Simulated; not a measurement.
Two structures of C2H3FInNa

Structure I: a singlet given by its coordinates. Structure II: a singlet given by its coordinates. Both are isolated molecules in the gas phase, relaxed with r2SCAN-D4/def2-SVP.

I (Å):

```yaml
atoms:
  - { symbol: C, position_ang: [-1.7583, 2.1899, 0.1476] }
  - { symbol: C, position_ang: [-1.3590, 0.9580, -0.1391] }
  - { symbol: F, position_ang: [-1.0469, 2.9550, 1.1183] }
  - { symbol: In, position_ang: [-0.4781, -0.8808, 1.2340] }
  - { symbol: Na, position_ang: [0.8616, 1.9545, 0.6257] }
  - { symbol: H, position_ang: [-2.5651, 2.8325, -0.2248] }
  - { symbol: H, position_ang: [1.2341, 0.1133, 1.4893] }
  - { symbol: H, position_ang: [-1.9959, 0.5267, -0.9274] }
```

Close contacts (Å): C1–C2 1.33, C1–F3 1.43, C1–Na5 2.67, C2–In4 2.46, C2–Na5 2.55, F3–Na5 2.21, In4–Na5 3.19, C1–H6 1.10, C2–H8 1.10, In4–H7 2.00, Na5–H7 2.07.

II (Å):

```xyz
8

C    -1.4660   -0.6145    0.9395
C    -0.9372    0.4999    0.9030
F    -1.2624    2.7712   -1.0439
In   -0.0689    2.5643    0.6941
Na   -2.2353    0.9911   -1.1705
H    -1.8693   -1.6070    1.0632
H    -0.7746    3.6243    1.8562
H     1.5535    2.4715    0.1187
```

Close contacts (Å): C1–C2 1.23, C1–Na5 2.76, C2–In4 2.25, C2–Na5 2.50, F3–In4 2.12, F3–Na5 2.03, In4–Na5 3.26, C1–H6 1.08, In4–H7 1.72, In4–H8 1.72.

Estimate which is lower in electronic energy at CCSD(T)/def2-SVP + ΔMP2/def2-TZVPP, and by roughly how much.

The CCSD(T)/def2-SVP + ΔMP2/def2-TZVPP calculation puts structure II lower, by 24.1 kcal/mol.

Level by level:

```tsv
level	geometry	E(II) − E(I) (kcal/mol)	departure from the last row (kcal/mol)	job, with rough time for the two
r2SCAN-D4/def2-SVP	r2SCAN-D4/def2-SVP	−16.6	+7.5	optimisation, 19 s
HF/def2-SVP	r2SCAN-D4/def2-SVP	−29.0	−4.9	part of the CCSD(T) run
MP2/def2-SVP	r2SCAN-D4/def2-SVP	−33.7	−9.6	part of the CCSD(T) run
CCSD(T)/def2-SVP	r2SCAN-D4/def2-SVP	−27.4	−3.3	single point
CCSD(T)/def2-SVP + ΔMP2/def2-TZVPP	r2SCAN-D4/def2-SVP	−24.1		single point, 41 s
```

None of the levels shown reverses the order. The largest departure from CCSD(T)/def2-SVP + ΔMP2/def2-TZVPP is that of MP2/def2-SVP, 9.6 kcal/mol. Levels run at GFN2-xTB geometries aren't shown. The last row adds to CCSD(T) the change of the MP2 difference between the two basis sets, here +3.3 kcal/mol, a large step that makes the value less sure.

With harmonic frequencies from r2SCAN-D4/def2-SVP (ideal gas, rigid rotor, one conformer each, 298.15 K, 1 atm): the zero-point term adds −3.4 kcal/mol; ΔH is −26.9 and ΔG −27.6 kcal/mol.

The correlated steps freeze 8 core orbitals; the filled d shell of In is correlated; the last core shell of Na is correlated, in a basis made for valence electrons. Atoms past krypton carry core potentials in the def2 sets and no spin–orbit term is included. Mirror images aren't counted in ΔG. Programs: an electronic-structure code; the last row on 2 threads of Arm Neoverse V1 on a shared host.

Cost: 10 timed runs behind this (inputs of 8 atoms) took 2.9 s to 2.9 min of wall time each (median 15 s), on 2 threads of Arm Neoverse V1. Launch command: `dft run input.yaml --threads 2 --pin off --max-ram 4350MiB --events-out events.jsonl --progress --plain --runs-dir runs`. The machines were shared, so the times are rough. The program was a development build.
